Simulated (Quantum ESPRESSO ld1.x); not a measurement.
Input file for ld1.x (Quantum ESPRESSO 7.5):

```
 &input
    zed=89.0,
    iswitch=1,
    rel=2,
    dft='RXC-VWN',
    config='[Hg] 6p5 5f1 7s0 6d0 7p0 6f0',
    rel_dist='average',
    lsmall=.true.,
    prefix='ld1',
    max_out_wfc=37,
    file_charge='ld1.rho',
 /
```

Command: `OMP_NUM_THREADS=1 ld1.x < ld1.in > ld1.out`

Standard output:

```
     Program LD1 v.7.5 starts

     --------------------------- All-electron run ----------------------------

     dirac relativistic calculation

     atomic number is 89.00
     dft =RXC-VWN   lsd =0 sic =0 latt =0  beta=0.20 tr2=1.0E-14
     Exchange-correlation= RXC-VWN
                           (   3   2   0   0   0   0   0)
     mesh =2137 r(mesh) =  99.42103 a.u. xmin = -8.00 dx = 0.00800
     1 Ry =  13.60569312 eV, c = 137.03599908

     n l j   nl                  e(Ry)          e(Ha)          e(eV)
     Spin orbit split results
     1 0 0.5 1S 1( 2.00)     -7797.4983     -3898.7492   -106090.3692
     2 0 0.5 2S 1( 2.00)     -1440.6400      -720.3200    -19600.9062
     2 1 0.5 2P 1( 2.00)     -1388.1000      -694.0500    -18886.0624
     2 1 1.5 2P 1( 4.00)     -1152.7541      -576.3770    -15684.0180
     3 0 0.5 3S 1( 2.00)      -360.5563      -180.2781     -4905.6181
     3 1 0.5 3P 1( 2.00)      -336.6755      -168.3377     -4580.7033
     3 1 1.5 3P 1( 4.00)      -282.8642      -141.4321     -3848.5628
     4 0 0.5 4S 1( 2.00)       -90.6628       -45.3314     -1233.5308
     4 1 0.5 4P 1( 2.00)       -80.0092       -40.0046     -1088.5800
     4 1 1.5 4P 1( 4.00)       -66.1963       -33.0981      -900.6461
     3 2 1.5 3D 1( 4.00)      -244.6074      -122.3037     -3328.0533
     3 2 2.5 3D 1( 6.00)      -233.4388      -116.7194     -3176.0962
     5 0 0.5 5S 1( 2.00)       -20.6542       -10.3271      -281.0144
     5 1 0.5 5P 1( 2.00)       -16.6320        -8.3160      -226.2902
     5 1 1.5 5P 1( 4.00)       -13.5109        -6.7555      -183.8254
     4 2 1.5 4D 1( 4.00)       -49.0725       -24.5363      -667.6660
     4 2 2.5 4D 1( 6.00)       -46.4978       -23.2489      -632.6347
     6 0 0.5 6S 1( 2.00)        -4.5168        -2.2584       -61.4537
     5 2 1.5 5D 1( 4.00)        -7.6556        -3.8278      -104.1598
     5 2 2.5 5D 1( 6.00)        -7.2032        -3.6016       -98.0045
     4 3 2.5 4F 1( 6.00)       -23.9451       -11.9725      -325.7891
     4 3 3.5 4F 1( 8.00)       -23.2936       -11.6468      -316.9251
     6 1 0.5 6P 1( 1.67)        -3.3911        -1.6955       -46.1382
     6 1 1.5 6P 1( 3.33)        -2.8807        -1.4404       -39.1943
     5 3 2.5 5F 1( 0.43)        -1.5315        -0.7658       -20.8376
     5 3 3.5 5F 1( 0.57)        -1.4948        -0.7474       -20.3377
     7 0 0.5 7S 1( 0.00)        -1.5007        -0.7504       -20.4187
     6 2 1.5 6D 1( 0.00)        -1.5705        -0.7853       -21.3683
     6 2 2.5 6D 1( 0.00)        -1.5217        -0.7608       -20.7036
     7 1 0.5 7P 1( 0.00)        -1.1900        -0.5950       -16.1914
     7 1 1.5 7P 1( 0.00)        -1.0751        -0.5375       -14.6273
     6 3 2.5 6F 1( 0.00)        -0.6241        -0.3120        -8.4907
     6 3 3.5 6F 1( 0.00)        -0.6189        -0.3095        -8.4211
     Averaged results
     1 0     1S 1( 2.00)     -7797.4983     -3898.7492   -106090.3692
     2 0     2S 1( 2.00)     -1440.6400      -720.3200    -19600.9062
     2 1     2P 1( 6.00)     -1231.2027      -615.6014    -16751.3661
     3 0     3S 1( 2.00)      -360.5563      -180.2781     -4905.6181
     3 1     3P 1( 6.00)      -300.8013      -150.4006     -4092.6097
     4 0     4S 1( 2.00)       -90.6628       -45.3314     -1233.5308
     4 1     4P 1( 6.00)       -70.8006       -35.4003      -963.2907
     3 2     3D 1(10.00)      -237.9062      -118.9531     -3236.8790
     5 0     5S 1( 2.00)       -20.6542       -10.3271      -281.0144
     5 1     5P 1( 6.00)       -14.5513        -7.2756      -197.9804
     4 2     4D 1(10.00)       -47.5277       -23.7638      -646.6472
     6 0     6S 1( 2.00)        -4.5168        -2.2584       -61.4537
     5 2     5D 1(10.00)        -7.3842        -3.6921      -100.4666
     4 3     4F 1(14.00)       -23.5728       -11.7864      -320.7240
     6 1     6P 1( 5.00)        -3.0509        -1.5254       -41.5090
     5 3     5F 1( 1.00)        -1.5105        -0.7553       -20.5519
     7 0     7S 1( 0.00)        -1.5007        -0.7504       -20.4187
     6 2     6D 1( 0.00)        -1.5412        -0.7706       -20.9695
     7 1     7P 1( 0.00)        -1.1134        -0.5567       -15.1487
     6 3     6F 1( 0.00)        -0.6211        -0.3106        -8.4509

     final scf error:  5.9E-15 reached in  36 iterations

     Etot =  -51422.157833 Ry,  -25711.078916 Ha, -699634.099192 eV

     Ekin =   61736.299213 Ry,   30868.149607 Ha,  839965.141642 eV
     Encl = -131615.558660 Ry,  -65807.779330 Ha,-1790720.901345 eV
     Eh   =   19209.539963 Ry,    9604.769981 Ha,  261359.105765 eV
     Exc  =    -752.438348 Ry,    -376.219174 Ha,  -10237.445253 eV

     normalization and overlap integrals

     s(1S/1S) =  1.000000  <r> =   0.0144  <r2> =    0.0003  r(max) =   0.0086
     s(1S/2S) = -0.000000
     s(1S/3S) = -0.000000
     s(1S/4S) =  0.000000
     s(1S/5S) =  0.000000
     s(1S/6S) =  0.000000
     s(1S/7S) =  0.000000
     s(2S/2S) =  1.000000  <r> =   0.0597  <r2> =    0.0043  r(max) =   0.0510
     s(2S/3S) =  0.000000
     s(2S/4S) = -0.000000
     s(2S/5S) =  0.000000
     s(2S/6S) =  0.000000
     s(2S/7S) =  0.000000
     s(2P/2P) =  1.000000  <r> =   0.0486  <r2> =    0.0030  r(max) =   0.0376
     s(2P/3P) =  0.000000
     s(2P/4P) =  0.000000
     s(2P/5P) =  0.000000
     s(2P/6P) =  0.000000
     s(2P/7P) =  0.000000
     s(2P/2P) =  1.000000  <r> =   0.0583  <r2> =    0.0041  r(max) =   0.0456
     s(2P/3P) =  0.000000
     s(2P/4P) =  0.000000
     s(2P/5P) =  0.000000
     s(2P/6P) =  0.000000
     s(2P/7P) =  0.000000
     s(3S/3S) =  1.000000  <r> =   0.1552  <r2> =    0.0277  r(max) =   0.1442
     s(3S/4S) =  0.000000
     s(3S/5S) =  0.000000
     s(3S/6S) =  0.000000
     s(3S/7S) =  0.000000
     s(3P/3P) =  1.000000  <r> =   0.1460  <r2> =    0.0250  r(max) =   0.1342
     s(3P/4P) =  0.000000
     s(3P/5P) =  0.000000
     s(3P/6P) =  0.000000
     s(3P/7P) =  0.000000
     s(3P/3P) =  1.000000  <r> =   0.1637  <r2> =    0.0311  r(max) =   0.1513
     s(3P/4P) =  0.000000
     s(3P/5P) =  0.000000
     s(3P/6P) =  0.000000
     s(3P/7P) =  0.000000
     s(4S/4S) =  1.000000  <r> =   0.3386  <r2> =    0.1296  r(max) =   0.3209
     s(4S/5S) =  0.000000
     s(4S/6S) =  0.000000
     s(4S/7S) =  0.000000
     s(4P/4P) =  1.000000  <r> =   0.3375  <r2> =    0.1298  r(max) =   0.3183
     s(4P/5P) =  0.000000
     s(4P/6P) =  0.000000
     s(4P/7P) =  0.000000
     s(4P/4P) =  1.000000  <r> =   0.3734  <r2> =    0.1584  r(max) =   0.3504
     s(4P/5P) =  0.000000
     s(4P/6P) =  0.000000
     s(4P/7P) =  0.000000
     s(3D/3D) =  1.000000  <r> =   0.1413  <r2> =    0.0234  r(max) =   0.1162
     s(3D/4D) =  0.000000
     s(3D/5D) =  0.000000
     s(3D/6D) =  0.000000
     s(3D/3D) =  1.000000  <r> =   0.1466  <r2> =    0.0251  r(max) =   0.1209
     s(3D/4D) =  0.000000
     s(3D/5D) = -0.000000
     s(3D/6D) =  0.000000
     s(5S/5S) =  1.000000  <r> =   0.7162  <r2> =    0.5738  r(max) =   0.6753
     s(5S/6S) =  0.000000
     s(5S/7S) =  0.000000
     s(5P/5P) =  1.000000  <r> =   0.7492  <r2> =    0.6309  r(max) =   0.6972
     s(5P/6P) =  0.000000
     s(5P/7P) =  0.000000
     s(5P/5P) =  1.000000  <r> =   0.8298  <r2> =    0.7735  r(max) =   0.7736
     s(5P/6P) =  0.000000
     s(5P/7P) =  0.000000
     s(4D/4D) =  1.000000  <r> =   0.3716  <r2> =    0.1592  r(max) =   0.3394
     s(4D/5D) =  0.000000
     s(4D/6D) =  0.000000
     s(4D/4D) =  1.000000  <r> =   0.3825  <r2> =    0.1685  r(max) =   0.3504
     s(4D/5D) = -0.000000
     s(4D/6D) = -0.000000
     s(6S/6S) =  1.000000  <r> =   1.5992  <r2> =    2.8524  r(max) =   1.4672
     s(6S/7S) =  0.000000
     s(5D/5D) =  1.000000  <r> =   0.9469  <r2> =    1.0204  r(max) =   0.8448
     s(5D/6D) =  0.000000
     s(5D/5D) =  1.000000  <r> =   0.9768  <r2> =    1.0859  r(max) =   0.8723
     s(5D/6D) = -0.000000
     s(4F/4F) =  1.000000  <r> =   0.3762  <r2> =    0.1666  r(max) =   0.3010
     s(4F/5F) =  0.000000
     s(4F/6F) = -0.000000
     s(4F/4F) =  1.000000  <r> =   0.3817  <r2> =    0.1714  r(max) =   0.3034
     s(4F/5F) = -0.000000
     s(4F/6F) = -0.000000
     s(6P/6P) =  1.000000  <r> =   1.7879  <r2> =    3.5793  r(max) =   1.6150
     s(6P/7P) =  0.000000
     s(6P/6P) =  1.000000  <r> =   1.9974  <r2> =    4.4610  r(max) =   1.8065
     s(6P/7P) = -0.000000
     s(5F/5F) =  1.000000  <r> =   1.7098  <r2> =    3.5638  r(max) =   1.2403
     s(5F/6F) =  0.000000
     s(5F/5F) =  1.000000  <r> =   1.7491  <r2> =    3.7291  r(max) =   1.2704
     s(5F/6F) =  0.000000
     s(7S/7S) =  1.000000  <r> =   3.4642  <r2> =   13.3095  r(max) =   3.2653
     s(6D/6D) =  1.000000  <r> =   2.6948  <r2> =    8.1733  r(max) =   2.3711
     s(6D/6D) =  1.000000  <r> =   2.7710  <r2> =    8.6358  r(max) =   2.4482
     s(7P/7P) =  1.000000  <r> =   3.9556  <r2> =   17.4013  r(max) =   3.7112
     s(7P/7P) =  1.000000  <r> =   4.3131  <r2> =   20.6918  r(max) =   4.0852
     s(6F/6F) =  1.000000  <r> =   5.3561  <r2> =   32.5998  r(max) =   4.8713
     s(6F/6F) =  1.000000  <r> =   5.4094  <r2> =   33.2680  r(max) =   4.9499

     ------------------------ End of All-electron run ------------------------
```

Run on one thread of a shared host, so times are rough (Intel(R) Xeon(R) Processor @ 2.60GHz): 0.86 s of CPU time, 1.9 s wall, 36 iterations on 2137 mesh points.
